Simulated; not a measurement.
The numbers below are computed, except where a source is named.
Species: neutral mendelevium. Configuration: [Hg] 5f13 6p5.5 7s2 7p0.5 (fractional occupations, a model configuration).

Level of theory: scalar-relativistic Kohn-Sham, exchange-only PBE, spin-polarised, spherical densities, point nucleus; open shells are filled with parallel spins first (spin-orbit coupling, left out, can overturn this in heavy ions) (a radial shooting solver on a logarithmic mesh with Libxc functionals).

Energy parts (hartree):
total: -35647.0876
kinetic: 44092.8891
electron-nucleus: -92256.8219
Hartree: 13071.6759
exchange: -554.8307

Orbitals (lengths in bohr, moments of r in powers of bohr):
| orbital | occ. | eigenvalue (hartree) | <r> | <r^4> | <r^2> |
|---|---|---|---|---|---|
| 1s up | 1 | -5391.010 | 0.01176 | 1.158e-07 | 0.0001975 |
| 1s down | 1 | -5391.009 | 0.01176 | 1.158e-07 | 0.0001975 |
| 2s up | 1 | -1045.998 | 0.04938 | 0.00001511 | 0.002916 |
| 2s down | 1 | -1045.997 | 0.04938 | 0.00001511 | 0.002916 |
| 2p up | 3 | -834.1077 | 0.04751 | 0.00001547 | 0.002774 |
| 2p down | 3 | -834.1069 | 0.04751 | 0.00001547 | 0.002774 |
| 3s up | 1 | -271.6519 | 0.1278 | 0.0005323 | 0.01876 |
| 3s down | 1 | -271.6460 | 0.1278 | 0.0005323 | 0.01875 |
| 3p up | 3 | -214.1523 | 0.1346 | 0.0006938 | 0.02106 |
| 3p down | 3 | -214.1459 | 0.1346 | 0.0006938 | 0.02106 |
| 3d up | 5 | -171.9012 | 0.1231 | 0.0005440 | 0.01770 |
| 3d down | 5 | -171.8960 | 0.1231 | 0.0005440 | 0.01770 |
| 4s up | 1 | -72.79412 | 0.2743 | 0.01028 | 0.08492 |
| 4s down | 1 | -72.78976 | 0.2743 | 0.01028 | 0.08492 |
| 4p up | 3 | -54.12270 | 0.3003 | 0.01518 | 0.1024 |
| 4p down | 3 | -54.11894 | 0.3003 | 0.01518 | 0.1023 |
| 4d up | 5 | -38.02315 | 0.3102 | 0.01861 | 0.1106 |
| 4d down | 5 | -38.01892 | 0.3102 | 0.01860 | 0.1106 |
| 4f up | 7 | -21.84470 | 0.2995 | 0.01867 | 0.1041 |
| 4f down | 7 | -21.83852 | 0.2995 | 0.01866 | 0.1041 |
| 5s up | 1 | -16.81494 | 0.5552 | 0.1656 | 0.3446 |
| 5s down | 1 | -16.79638 | 0.5551 | 0.1654 | 0.3444 |
| 5p up | 3 | -10.82023 | 0.6322 | 0.2860 | 0.4487 |
| 5p down | 3 | -10.79730 | 0.6320 | 0.2855 | 0.4483 |
| 5d up | 5 | -5.28618 | 0.7297 | 0.5499 | 0.6048 |
| 5d down | 5 | -5.25930 | 0.7293 | 0.5484 | 0.6040 |
| 5f up | 7 | -0.28550 | 1.078 | 4.996 | 1.445 |
| 5f down | 6 | -0.25449 | 1.081 | 5.204 | 1.460 |
| 6s up | 1 | -2.37080 | 1.224 | 4.066 | 1.676 |
| 6s down | 1 | -2.33658 | 1.225 | 4.088 | 1.679 |
| 6p up | 3 | -1.00945 | 1.574 | 12.10 | 2.801 |
| 6p down | 2.5 | -0.97967 | 1.580 | 12.37 | 2.827 |
| 7s up | 1 | -0.17795 | 3.639 | 372.6 | 15.12 |
| 7s down | 1 | -0.16514 | 3.636 | 370.8 | 15.09 |
| 7p up | 0.5 | -0.04397 | 6.350 | 4077 | 47.43 |

The highest occupied level is 7p up at -1.196 eV. The density falls to 0.001 e/bohr^3 at r = 5.12 bohr.

Run on one thread of a shared host, so times are rough (Arm Neoverse V2): 0.43 s of CPU time, 0.43 s wall, 16 iterations on 2728 mesh points.
